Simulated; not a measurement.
Reaction (formal exchange of groups at the Al–F bond): `[F][AlH][O][SiH3]` + `C[SiH3]` → `C[SiH2][AlH][O][SiH3]` + H–F

Computed with an electronic-structure code on PBE0-D4/def2-TZVP structures; ΔE is electronic, products minus reactants. CBS: MP2 limit from def2 TZ/QZ plus the TZ coupled-cluster correction, frozen cores. This one scheme is used for every species. Functionals use def2-TZVPP. One conformer a species, not always the lowest.

CCSD(T)/CBS gives +1.98 eV.

Another level gave +2.27 eV. Which?
A. r2SCAN-D4/def2-TZVPP
B. PBE0/def2-TZVPP
C. HF/def2-TZVPP
D. PBE0-D4/def2-TZVPP

C. HF/def2-TZVPP 2.27, r2SCAN-D4 2.00, PBE0 1.86, PBE0-D4 1.80 eV.

Largest T1 diagnostic among the species: 0.012.

In def2-TZVPP, CCSD(T) changes the Hartree–Fock value by −0.29 eV (the triples alone add −0.04 eV) and MP2 changes it by −0.20 eV. The D4 term adds −0.11 eV with B3LYP and −0.07 eV with PBE0; it sums over pairs of atoms, weighted by their polarisabilities, and B3LYP, whose exchange is more repulsive, gets the larger term. From PBE to PBE0 (25 % exact exchange), in def2-TZVPP and without D4, ΔE moves by +0.04 eV.

B3LYP here is the variant with VWN-RPA as its local correlation; programs differ in this.

CCSD(T)/CBS has its own doubt, a few kJ/mol and more with outer-core shells, so smaller differences from it don't rank the levels.

Wall times of runs on species here (2 to 14 atoms): PBE0-D4/def2-TZVPP single point (4 runs), 0.15 to 3.8 s each; PBE0-D4/def2-TZVP relaxation (4 runs), 0.76 s to 2.2 min each. They ran on 2 to 4 threads of various AMD EPYC, Arm Neoverse and Intel Xeon processors (where recorded). Some hosts were shared with other jobs. The program was a development build.
